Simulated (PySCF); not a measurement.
PySCF job for Al2(mu-Br)2(F)4 (Al₂Br₂F₄), SMILES [F][Al]([F])[Br].[Br][Al]([F])[F] (of the two monomers; the molecule is their bridged dimer), neutral, multiplicity 1, C-PCM-M06-2X/def2-SVP. Geometry: B3LYP-D3(BJ)/def2-SVP. The isomer is the one that the SMILES or the coordinates give; other isomers of the formula were not compared.

```python
import numpy as np
from pyscf import gto, scf, dft
from pyscf.solvent import pcm

mol = gto.M(
    atom='''
    Al   -0.00000000   -0.00000000   -1.64438335
    Al    0.00000000    0.00000000    1.64438335
    Br    0.00000000    1.78740859    0.00000000
    F    -1.44459726    0.00000001   -2.44938613
    F     1.44459726   -0.00000001   -2.44938613
    Br   -0.00000000   -1.78740859   -0.00000000
    F    -1.44459726    0.00000001    2.44938613
    F     1.44459726   -0.00000001    2.44938613
    ''',
    basis='def2-SVP',
    charge=0,
    spin=0,
    max_memory=1600,
    verbose=3,
)
mf = dft.RKS(mol, xc='m06-2x').density_fit(auxbasis='def2-universal-jkfit')
mf.grids.level = 4
mf.conv_tol = 1e-9
mf.max_cycle = 100
mf.kernel()
res = {}
for name, eps in {'water': 78.355, 'ethanol': 24.852, 'acetone': 20.493}.items():
    s = mf.PCM()
    s.with_solvent.method, s.with_solvent.eps, s.with_solvent.lebedev_order = 'C-PCM', eps, 17
    s.kernel(mf.make_rdm1())
    res[name] = (s.e_tot, eps, s.dip_moment(), s.mo_energy, s.converged)
    print(f'{name}: electrostatic solvation free energy {(s.e_tot - mf.e_tot) * 627.509474:.3f} kcal/mol')
```

Output:

```
converged SCF energy = -6031.86073657777

WARN: PCM is an experimental feature. It is still in testing.
Features and APIs may be changed in the future.

converged SCF energy = -6031.87808557922
Dipole moment(X, Y, Z, Debye): -0.00000, -0.00000,  0.00000
water: electrostatic solvation free energy -10.887 kcal/mol

WARN: PCM is an experimental feature. It is still in testing.
Features and APIs may be changed in the future.

converged SCF energy = -6031.87757316527
Dipole moment(X, Y, Z, Debye):  0.00000, -0.00000,  0.00000
ethanol: electrostatic solvation free energy -10.565 kcal/mol

WARN: PCM is an experimental feature. It is still in testing.
Features and APIs may be changed in the future.

converged SCF energy = -6031.87741391147
Dipole moment(X, Y, Z, Debye): -0.00000,  0.00000,  0.00000
acetone: electrostatic solvation free energy -10.465 kcal/mol
```

The calculation finished and met its thresholds.

Cost: around 3 core-minutes (rough).
